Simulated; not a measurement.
An input meant for In(IMe)Cl3 (C₅H₈Cl₃InN₂) (charge 0, singlet; atoms displaced at random, 0.03 Å in each coordinate).

```yaml
crystal:
  periodic: [false, false, false]
  atoms:
    - {symbol: In, position_ang: [-0.030054, -0.101027, -2.390043]}
    - {symbol: C, position_ang: [-0.102184, 0.081182, -0.180126]}
    - {symbol: N, position_ang: [-0.191686, 1.106789, 0.648550]}
    - {symbol: C, position_ang: [-0.461503, 2.512472, 0.205845]}
    - {symbol: C, position_ang: [-0.046259, 0.633033, 1.978379]}
    - {symbol: C, position_ang: [0.161581, -0.756195, 1.964311]}
    - {symbol: N, position_ang: [0.197156, -1.038682, 0.623985]}
    - {symbol: C, position_ang: [0.421474, -2.360630, 0.105223]}
    - {symbol: H, position_ang: [-1.361386, 2.535264, -0.323427]}
    - {symbol: H, position_ang: [-0.488066, 3.082341, 1.116033]}
    - {symbol: H, position_ang: [0.355772, 2.849087, -0.470153]}
    - {symbol: H, position_ang: [-0.144369, 1.382647, 2.856732]}
    - {symbol: H, position_ang: [0.308490, -1.368306, 2.767940]}
    - {symbol: H, position_ang: [1.390362, -2.409436, -0.454578]}
    - {symbol: H, position_ang: [0.481315, -3.035360, 0.967870]}
    - {symbol: H, position_ang: [-0.438970, -2.582204, -0.520774]}
    - {symbol: Cl, position_ang: [2.197999, -0.889817, -2.890055]}
    - {symbol: Cl, position_ang: [-0.486980, 2.157936, -3.237759]}
    - {symbol: Cl, position_ang: [-1.754553, -1.695336, -2.795807]}
basis:
  gaussian: {orbitals: def2-mTZVPP, nuclear_model: gaussian}
hamiltonian: {xc: {name: TPSS}}
scf: {omitted_lower_state_checks: [starts]}
```

```sh
$ dft run in.yaml --threads 4 --pin off --events-out ev --progress --plain --max-ram 6963MiB
```

Shortened log:

```
Error: YAML parse error: error: line 25 column 19: hamiltonian.xc: no functional is named "TPSS"; the names, which are not case-sensitive, are SVWN5, SPW92, PBE, PBE0, PBEsol, revPBE, revPBE0, RPBE, rPW86-PBE, HSE06, wPBEh, LC-wPBE, HISS, HF, BLYP, B3LYP, B3LYP5, BHLYP, CAM-B3LYP, r2SCAN, r2SCANh, r2SCAN0, r2SCAN50, B97, wB97, wB97X, wB97X-V, B97M-V, wB97M-V, B2PLYP, B2GP-PLYP, PBE0-DH, PBE-QIDH
23 | basis:
24 |   gaussian: {orbitals: def2-mTZVPP, nuclear_model: gaussian}
25 | hamiltonian: {xc: {name: TPSS}}
26 | scf: {omitted_lower_state_checks: [starts]}
```

(1) What is wrong with this run?

Results:

(1) The method's name isn't one that the program takes here. The program refused the input.

Timing: the run behind this (19 atoms in its input) lasted 0.05 s of wall time on 4 threads of Arm Neoverse V2. The host was shared with other jobs. The program was a development build.
